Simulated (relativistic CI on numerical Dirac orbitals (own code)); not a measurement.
**Line list: Forbidden lines, Ra⁴⁷⁺**

Method of calculation: Dirac-Coulomb-Breit CI, KLI orbitals optimised for each configuration, model QED, unscaled Slater integrals (own radial code, finite nucleus).

CI space (outside the closed core [Ar] 3d10): 4s²4p⁶4d⁵, 4s²4p⁶4d⁴4f, 4s²4p⁵4d⁶, 4s4p⁶4d⁵4f, 4p⁶4d⁷, 4p⁵4d⁸, 4s²4p⁶4d³5s², 4s²4p⁶4d²4f5s², 4s4p⁶4d³4f5s². Double excitations out of closed p, d and f shells are left out; levels of such configurations are missing from the list, as are those of other unlisted configurations, and high levels can miss mixing partners.

```tsv
λ vac (nm)	Lower	Upper	Type	A (s⁻¹)	gf	Branching (%)
20.163	4s²4p⁶4d⁵ ²D5/2 [1]	4s²4p⁶4d⁵ ²D3/2 [10]	M1	6.40e+04	1.56e-06	85.2
23.335	4s²4p⁶4d⁵ ⁶S5/2 [2]	4s²4p⁶4d⁵ ⁴P3/2 [17]	M1	4.92e+05	1.61e-05	27.6
23.648	4s²4p⁶4d⁵ ⁴G7/2 [3]	4s²4p⁶4d⁵ ⁴F5/2 [21]	M1	4.05e+05	2.04e-05	32.8
23.669	4s²4p⁶4d⁵ ²D5/2 [1]	4s²4p⁶4d⁵ ²F7/2 [9]	M1	2.08e+04	1.40e-06	97.1
23.775	4s²4p⁶4d⁵ ⁴D3/2 [4]	4s²4p⁶4d⁵ ²D3/2 [22]	M1	1.28e+05	4.35e-06	26.5
23.901	4s²4p⁶4d⁵ ⁴G7/2 [3]	4s²4p⁶4d⁵ ²G7/2 [20]	M1	1.55e+04	1.06e-06	4.3
24.045	4s²4p⁶4d⁵ ⁴D3/2 [4]	4s²4p⁶4d⁵ ⁴F5/2 [21]	M1	1.94e+05	1.01e-05	15.7
24.578	4s²4p⁶4d⁵ ⁴G7/2 [3]	4s²4p⁶4d⁵ ²H9/2 [19]	M1	1.77e+05	1.60e-05	15.4
25.146	4s²4p⁶4d⁵ ²H11/2 [5]	4s²4p⁶4d⁵ ²H9/2 [19]	M1	2.16e+05	2.05e-05	18.8
25.512	4s²4p⁶4d⁵ ⁶S5/2 [2]	4s²4p⁶4d⁵ ⁴D7/2 [12]	M1	2.62e+05	2.05e-05	24.8
25.798	4s²4p⁶4d⁵ ²G9/2 [6]	4s²4p⁶4d⁵ ²G7/2 [20]	M1	1.99e+05	1.59e-05	55.8
26.121	4s²4p⁶4d⁵ ⁴G7/2 [3]	4s²4p⁶4d⁵ ²F5/2 [18]	M1	3.28e+05	2.01e-05	32.9
26.267	4s²4p⁶4d⁵ ²D5/2 [7]	4s²4p⁶4d⁵ ²D3/2 [22]	M1	2.55e+05	1.05e-05	52.6
26.590	4s²4p⁶4d⁵ ²G9/2 [6]	4s²4p⁶4d⁵ ²H9/2 [19]	M1	6.53e+05	6.92e-05	56.7
26.597	4s²4p⁶4d⁵ ²D5/2 [7]	4s²4p⁶4d⁵ ⁴F5/2 [21]	M1	3.09e+04	1.96e-06	2.5
26.607	4s²4p⁶4d⁵ ⁴D3/2 [4]	4s²4p⁶4d⁵ ²F5/2 [18]	M1	1.41e+05	9.01e-06	14.2
26.997	4s²4p⁶4d⁵ ⁴D3/2 [4]	4s²4p⁶4d⁵ ⁴P3/2 [17]	M1	8.56e+05	3.74e-05	48.0
27.426	4s²4p⁶4d⁵ ⁴P1/2 [8]	4s²4p⁶4d⁵ ²D3/2 [22]	M1	6.79e+04	3.06e-06	14.0
27.445	4s²4p⁶4d⁵ ²D5/2 [1]	4s²4p⁶4d⁵ ⁴D3/2 [4]	M1	9.44e+05	4.26e-05	100.0
27.520	4s²4p⁶4d⁵ ⁴D3/2 [4]	4s²4p⁶4d⁵ ⁴D1/2 [15]	M1	8.65e+05	1.96e-05	65.8
27.650	4s²4p⁶4d⁵ ²H11/2 [5]	4s²4p⁶4d⁵ ²I13/2 [16]	M1	1.41e+05	2.26e-05	99.6
27.952	4s²4p⁶4d⁵ ²F7/2 [9]	4s²4p⁶4d⁵ ⁴F5/2 [21]	M1	3.64e+05	2.56e-05	29.5
27.981	4s²4p⁶4d⁵ ²D5/2 [1]	4s²4p⁶4d⁵ ⁴G7/2 [3]	M1	4.32e+05	4.05e-05	99.6
28.305	4s²4p⁶4d⁵ ²F7/2 [9]	4s²4p⁶4d⁵ ²G7/2 [20]	M1	1.17e+05	1.12e-05	32.8
28.311	4s²4p⁶4d⁵ ⁴G7/2 [3]	4s²4p⁶4d⁵ ⁴G9/2 [14]	M1	3.70e+05	4.44e-05	52.3
28.377	4s²4p⁶4d⁵ ⁶S5/2 [2]	4s²4p⁶4d⁵ ⁶S5/2 [11]	M1	1.69e+06	1.23e-04	90.9
29.066	4s²4p⁶4d⁵ ²H11/2 [5]	4s²4p⁶4d⁵ ⁴G9/2 [14]	M1	2.39e+05	3.02e-05	33.7
29.261	4s²4p⁶4d⁵ ²F7/2 [9]	4s²4p⁶4d⁵ ²H9/2 [19]	M1	1.03e+05	1.33e-05	9.0
29.340	4s²4p⁶4d⁵ ⁴G7/2 [3]	4s²4p⁶4d⁵ ⁴D7/2 [12]	M1	3.80e+05	3.92e-05	35.9
29.726	4s²4p⁶4d⁵ ²H11/2 [5]	4s²4p⁶4d⁵ ⁴G11/2 [13]	M1	6.06e+05	9.64e-05	85.6
29.767	4s²4p⁶4d⁵ ²D5/2 [7]	4s²4p⁶4d⁵ ²F5/2 [18]	M1	3.61e+05	2.88e-05	36.2
30.256	4s²4p⁶4d⁵ ²D5/2 [7]	4s²4p⁶4d⁵ ⁴P3/2 [17]	M1	3.10e+05	1.70e-05	17.4
31.474	4s²4p⁶4d⁵ ²F7/2 [9]	4s²4p⁶4d⁵ ²F5/2 [18]	M1	1.06e+05	9.42e-06	10.6
31.765	4s²4p⁶4d⁵ ²G9/2 [6]	4s²4p⁶4d⁵ ⁴G11/2 [13]	M1	1.02e+05	1.85e-05	14.4
31.803	4s²4p⁶4d⁵ ⁴P1/2 [8]	4s²4p⁶4d⁵ ⁴P3/2 [17]	M1	8.65e+04	5.25e-06	4.9
32.252	4s²4p⁶4d⁵ ²G9/2 [6]	4s²4p⁶4d⁵ ⁴D7/2 [12]	M1	2.41e+05	3.00e-05	22.8
32.532	4s²4p⁶4d⁵ ⁴P1/2 [8]	4s²4p⁶4d⁵ ⁴D1/2 [15]	M1	3.65e+05	1.16e-05	27.7
32.653	4s²4p⁶4d⁵ ²D5/2 [1]	4s²4p⁶4d⁵ ⁶S5/2 [2]	M1	9.14e+05	8.77e-05	100.0
33.194	4s²4p⁶4d⁵ ⁴G7/2 [3]	4s²4p⁶4d⁵ ⁶S5/2 [11]	M1	1.24e+05	1.23e-05	6.6
33.982	4s²4p⁶4d⁵ ⁴D3/2 [4]	4s²4p⁶4d⁵ ⁶S5/2 [11]	M1	4.01e+04	4.16e-06	2.1
34.019	4s²4p⁶4d⁵ ²D5/2 [7]	4s²4p⁶4d⁵ ⁴D7/2 [12]	M1	1.63e+05	2.26e-05	15.4
34.708	4s²4p⁶4d⁵ ²F7/2 [9]	4s²4p⁶4d⁵ ⁴G9/2 [14]	M1	8.95e+04	1.62e-05	12.7
35.175	4s²4p⁶4d⁵ ²D3/2 [10]	4s²4p⁶4d⁵ ⁴F5/2 [21]	M1	2.31e+05	2.57e-05	18.7
40.940	4s²4p⁶4d⁵ ²D3/2 [10]	4s²4p⁶4d⁵ ²F5/2 [18]	M1	4.77e+04	7.20e-06	4.8
43.142	4s²4p⁶4d⁵ ²D3/2 [10]	4s²4p⁶4d⁵ ⁴D1/2 [15]	M1	8.51e+04	4.75e-06	6.5
```

Terms are leading LS components. Brackets give the number of a level in order of energy, since labels repeat. The list gives strong lines, with weight on those to low levels, among the lowest 200 of 1946 levels, so that lines to higher ones, which can be the strongest, are missing. Levels whose partners in the same complex of configurations lie outside the list can be far off, and so can their lines. Rates are taken at the computed energies, electric ones in the length gauge.

At this charge energies of transitions that change n are usually good to better than 1 %, and those within a shell (Δn = 0) to a few per cent.

(1) From the table, what is the radiative lifetime of 4s²4p⁶4d⁵ ⁴F5/2?

Answers

(1) The listed rates from this level add up to about 1.22e+06 s⁻¹, 99 % of its decay; with all channels τ = 8.10e-07 s.

LS names give the leading component of a level, which can be under half, so a name can repeat, a term be missing and a line seem to break the LS rules.

The run behind this took 1 s of wall time on one thread of Arm Neoverse V2. The host was shared with other jobs, which can slow a run.
